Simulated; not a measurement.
B3LYP has the VWN-RPA correlation part, as in Gaussian. 

**B9- wheel (charge -1, multiplicity 1)**

Level of theory: B3LYP-D3(BJ)/def2-SVPD // PBE0-D3(BJ)/def2-SVP.

```yaml
HOMO: -1.57 eV
vertical detachment energy (Delta-SCF): 3.32 eV
total_energy: -223.3468 Ha
cost: roughly 6 core-minutes
```

Bond lengths (Å): B1–B2 1.998, B1–B3 1.993, B1–B4 1.986, B1–B5 1.981, B1–B6 1.986, B1–B7 1.992, B1–B8 1.998, B1–B9 1.999, B2–B3 1.525, B2–B9 1.525, B3–B4 1.525, B4–B5 1.524, B5–B6 1.524, B6–B7 1.525, B7–B8 1.524, B8–B9 1.525. Bond angles (°): B2–B1–B3 44.9, B2–B1–B4 90.0, B2–B1–B5 135.1, B2–B1–B6 179.7, B2–B1–B7 134.6, B2–B1–B8 89.7, B2–B1–B9 44.8, B3–B1–B4 45.1, B3–B1–B5 90.2, B3–B1–B6 135.4, B3–B1–B7 179.4, B3–B1–B8 134.6, B3–B1–B9 89.7, B4–B1–B5 45.2, B4–B1–B6 90.4, B4–B1–B7 135.4, B4–B1–B8 179.6, B4–B1–B9 134.8, B5–B1–B6 45.2, B5–B1–B7 90.3, B5–B1–B8 135.2, B5–B1–B9 179.7, B6–B1–B7 45.1, B6–B1–B8 90.0, B6–B1–B9 134.8, B7–B1–B8 44.9, B7–B1–B9 89.8, B8–B1–B9 44.8, B1–B2–B3 67.4, B1–B2–B9 67.6, B3–B2–B9 135.0, B1–B3–B2 67.7, B1–B3–B4 67.2, B2–B3–B4 135.0, B1–B4–B3 67.7, B1–B4–B5 67.2, B3–B4–B5 134.9, B1–B5–B4 67.6, B1–B5–B6 67.6, B4–B5–B6 135.1, B1–B6–B5 67.2, B1–B6–B7 67.7, B5–B6–B7 134.9, B1–B7–B6 67.2, B1–B7–B8 67.7, B6–B7–B8 135.0, B1–B8–B7 67.4, B1–B8–B9 67.6, B7–B8–B9 135.0, B1–B9–B2 67.6, B1–B9–B8 67.5, B2–B9–B8 135.1.
Charge -1, spin multiplicity 1.
